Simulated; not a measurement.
Compare A (`[SiH3]OBC=S`) with its isomer B (`SB1OC[SiH2]1`).

Isolated molecules relaxed with PBE0-D4/def2-TZVP; ΔE leaves out vibrations. CCSD(T)/CBS is the MP2 limit (def2-TZVPP, def2-QZVPP) plus CCSD(T) − MP2 in def2-TZVPP, frozen cores. Functionals use def2-TZVPP. B3LYP here is the variant with VWN-RPA as its local correlation; programs differ in this. One conformer a species, not always the lowest.

Q: Which is lower in electronic energy at CCSD(T)/CBS, and by how much? (An estimate is asked.)

A: The calculation gave: A, by 11.8 kcal/mol.

Q: Give E(B) − E(A) in kcal/mol with CCSD(T)/def2-TZVPP, HF/def2-TZVPP, PBE0-D4, CCSD/def2-TZVPP, ωB97M-V, B3LYP-D4, r2SCAN-D4. (An estimate is asked.)

A: The calculation gave: CCSD(T)/def2-TZVPP 11.7, HF/def2-TZVPP 21.6, PBE0-D4 2.9, CCSD/def2-TZVPP 12.6, ωB97M-V 9.2, B3LYP-D4 12.1, r2SCAN-D4 6.2. None reverses the order clearly.

Largest T1 diagnostic: 0.015.

The D4 term adds −1.1 kcal/mol with B3LYP and −0.6 kcal/mol with PBE0; it sums over pairs of atoms, weighted by their polarisabilities, and B3LYP, whose exchange is more repulsive, gets the larger term. From PBE to PBE0 (25 % exact exchange), in def2-TZVPP and without D4, E(B) − E(A) moves by +0.8 kcal/mol.

Wall times of runs on species here (10 atoms): PBE0-D4/def2-TZVPP single point (2 runs), 1.5 to 3.1 s each; CCSD(T)/def2-TZVPP single point (2 runs), 29 s to 1.9 min each. They ran on 4 threads of Arm Neoverse V1 or Intel Xeon 6975P-C. The hosts were shared with other jobs. The program was a development build.
